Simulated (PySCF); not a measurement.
## Spinor energies of Th(65+) (thorium, charge +65)

Start: [Ar] 3d7; 3d3/2 filled at m_j = -3/2, -1/2, +1/2, +3/2; 3d5/2 filled at m_j = +1/2, +3/2, +5/2. Calculated with PySCF 2.14 in an even-tempered Gaussian basis (15 s from 22 bohr⁻², ratio 2.8; 13 p from 29 bohr⁻², ratio 2.8; 8 d from 29 bohr⁻², ratio 2.8; 3 f from 98 bohr⁻², ratio 3): generalised Hartree-Fock with the X2C-1e Hamiltonian and a Gaussian nucleus; one run each with spin-orbit coupling (SO) switched off, then screened by Boettger's factors.

```json
{"spinor shell": "1s1/2", "electrons": "2", "ε, spin-free (eV)": "-114882.1", "ε, screened SO (eV)": "-114810.0", "weight of nominal j (screened SO)": "1.000", "rms radius, screened SO (bohr)": "0.0158"}
{"spinor shell": "2s1/2", "electrons": "2", "ε, spin-free (eV)": "-25059.6", "ε, screened SO (eV)": "-25034.4", "weight of nominal j (screened SO)": "1.000", "rms radius, screened SO (bohr)": "0.0637"}
{"spinor shell": "2p1/2", "electrons": "2", "ε, spin-free (eV)": "-21751.6", "ε, screened SO (eV)": "-24298.8", "weight of nominal j (screened SO)": "1.000", "rms radius, screened SO (bohr)": "0.0534"}
{"spinor shell": "2p3/2", "electrons": "4", "ε, spin-free (eV)": "-21751.6", "ε, screened SO (eV)": "-20821.2", "weight of nominal j (screened SO)": "1.000", "rms radius, screened SO (bohr)": "0.0625"}
{"spinor shell": "3s1/2", "electrons": "2", "ε, spin-free (eV)": "-9296.6", "ε, screened SO (eV)": "-9288.8", "weight of nominal j (screened SO)": "1.000", "rms radius, screened SO (bohr)": "0.159"}
{"spinor shell": "3p1/2", "electrons": "2", "ε, spin-free (eV)": "-8338.9", "ε, screened SO (eV)": "-8984.0", "weight of nominal j (screened SO)": "1.000", "rms radius, screened SO (bohr)": "0.150"}
{"spinor shell": "3p3/2", "electrons": "4", "ε, spin-free (eV)": "-8338.9", "ε, screened SO (eV)": "-8096.2", "weight of nominal j (screened SO)": "1.000", "rms radius, screened SO (bohr)": "0.168"}
{"spinor shell": "3d3/2", "electrons": "4", "ε, spin-free (eV)": "-7563.8", "ε, screened SO (eV)": "-7664.8", "weight of nominal j (screened SO)": "0.998", "rms radius, screened SO (bohr)": "0.143"}
{"spinor shell": "3d5/2", "electrons": "3", "ε, spin-free (eV)": "-7563.8", "ε, screened SO (eV)": "-7487.2", "weight of nominal j (screened SO)": "0.999", "rms radius, screened SO (bohr)": "0.147"}
```

| quantity | spin-free | screened SO |
| --- | --- | --- |
| E (hartree) | -22285.36074 | -22361.97105 |
| M_J | 9/2 | 9/2 |
| ⟨J²⟩ | 24.750 | 24.750 |
| ⟨L²⟩ | 12.000 | 16.588 |
| ⟨S²⟩ | 3.750 | 2.493 |

Each row is a mean over spinors that exchange with the open shell spreads, by up to 51.017 eV (3p3/2).

Breit and QED terms are absent; they matter most for the inner s and p1/2 levels.

Densities and radii are taken from the X2C orbitals without a picture-change correction, which distorts them close to the nucleus.

Without spin-orbit coupling the j labels of p, d and f shells carry no meaning; the spin-free column gives the mean over the occupied spinors of each nl shell.

Run times: of two timed runs behind this, the shorter took 4.3 s of wall time and the longer 9.7 s, on one thread of AMD EPYC 7R13. The hosts were shared, so the times are rough. Work shared with other runs, such as the integrals, isn't counted.
